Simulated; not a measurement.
The numbers below are computed, except where a source is named.
Species: Eu3+. Configuration: [Xe] 4f6.

Level of theory: Dirac Kohn-Sham, PBE, spin-unpolarised, spherical densities, finite nucleus; open shells are shared between the two j in proportion to 2j + 1; Fermi nuclear charge, rms radius 5.1115 fm (a radial shooting solver on a logarithmic mesh with Libxc functionals).

Energy parts (hartree):
part                       energy
total                 -10849.8607
kinetic                11796.1194
electron-nucleus      -26555.5755
Hartree                 4151.8018
exchange-correlation    -242.2064

Orbitals (lengths in bohr, moments of r in powers of bohr; <r^-3> diverges for s and p1/2):
orbital	occ.	eigenvalue (hartree)	<r^-3>	<1/r>
1s1/2	2	-1776.627	-	70.22
2s1/2	2	-292.5851	-	16.72
2p1/2	2	-277.6488	-	16.70
2p3/2	4	-253.8362	9385	14.82
3s1/2	2	-65.31684	-	6.087
3p1/2	2	-58.86286	-	6.002
3p3/2	4	-54.00922	1975	5.527
3d3/2	4	-42.83527	330.5	5.403
3d5/2	6	-41.77942	295.0	5.285
4s1/2	2	-13.90414	-	2.542
4p1/2	2	-11.40850	-	2.436
4p3/2	4	-10.33328	438.5	2.276
4d3/2	4	-6.22148	62.15	2.059
4d5/2	6	-6.02774	54.74	2.019
5s1/2	2	-2.67443	-	0.9868
5p1/2	2	-1.97940	-	0.8787
5p3/2	4	-1.82461	62.61	0.8247
4f5/2	2.57143	-1.22914	7.615	1.494
4f7/2	3.42857	-1.20417	7.358	1.478
5d3/2	0	-0.91174	5.044	0.5904
5d5/2	0	-0.89628	4.423	0.5801
6s1/2	0	-0.81670	-	0.4080

The highest occupied level is 4f7/2 at -32.767 eV. Summed over all electrons, <r^2> = 35.75 bohr^2, which gives a Langevin (diamagnetic) susceptibility term of -28.3 x 10^-6 cm^3/mol. The electron density at the nucleus is 5.792e+05 e/bohr^3. The density falls to 0.001 e/bohr^3 at r = 3.28 bohr.

The calculation behind this needed 0.15 s of wall time on one thread of Arm Neoverse V2. The host was shared with other jobs, which can slow a run.
